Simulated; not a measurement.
Reactions of C3H7BSSi, SMILES `C#CSB[SiH2]C`.

Calculated with an electronic-structure code (gas phase, PBE0-D4/def2-TZVP geometries, no zero-point term in ΔE). CCSD(T)/CBS adds triple-zeta CCSD(T) − MP2 to the extrapolated MP2 energy (def2 sets, frozen cores). This one scheme is used for every species. Functionals use def2-TZVPP. One conformer a species, not always the lowest.

```json
{"reaction": "`C#CSB[SiH2]C` + `NBF` → `C[SiH2]B(N)F` + `BSC#C`", "HF/CBS(def2) (eV)": "0.06", "MP2/CBS(def2) (eV)": "0.29", "PBE-D4 (eV)": "0.17", "CCSD(T)/CBS(def2) (eV)": "0.20"}
{"reaction": "`C#CSB[SiH2]C` + `OC[NH][AlH2]` → `C[SiH2]B[NH][AlH2]` + `C#CSCO`", "HF/CBS(def2) (eV)": "-1.30", "MP2/CBS(def2) (eV)": "-0.38", "PBE-D4 (eV)": "-0.42", "CCSD(T)/CBS(def2) (eV)": "-0.60"}
{"reaction": "`C#CSB[SiH2]C` + `O[SiH3]` → `C[SiH2]O[SiH3]` + `BSC#C`", "HF/CBS(def2) (eV)": "-1.69", "MP2/CBS(def2) (eV)": "-1.22", "PBE-D4 (eV)": "-1.02", "CCSD(T)/CBS(def2) (eV)": "-1.23"}
{"reaction": "`C#CSB[SiH2]C` + `O=CO` → `C[SiH2]BO` + `C#CSC=O`", "HF/CBS(def2) (eV)": "-0.97", "MP2/CBS(def2) (eV)": "-0.11", "PBE-D4 (eV)": "-0.17", "CCSD(T)/CBS(def2) (eV)": "-0.34"}
{"reaction": "`C#CSB[SiH2]C` + `B[SiH2][SiH3]` → `B[SiH2]B[SiH2]C` + `C#CS[SiH3]`", "HF/CBS(def2) (eV)": "-0.45", "MP2/CBS(def2) (eV)": "0.55", "PBE-D4 (eV)": "0.58", "CCSD(T)/CBS(def2) (eV)": "0.31"}
```

Largest T1 diagnostic: 0.017, for `C#CSC=O`.

Wall times of runs on species here (5 to 15 atoms): PBE-D4/def2-TZVPP single point (15 runs), 0.45 to 6 s each; PBE0-D4/def2-TZVP vibrational analysis (13 runs), 11 s to 6.1 min each. They ran on 2 to 4 threads of various AMD EPYC, Arm Neoverse and Intel Xeon processors (where recorded). Some hosts were shared, and the program was a development build.
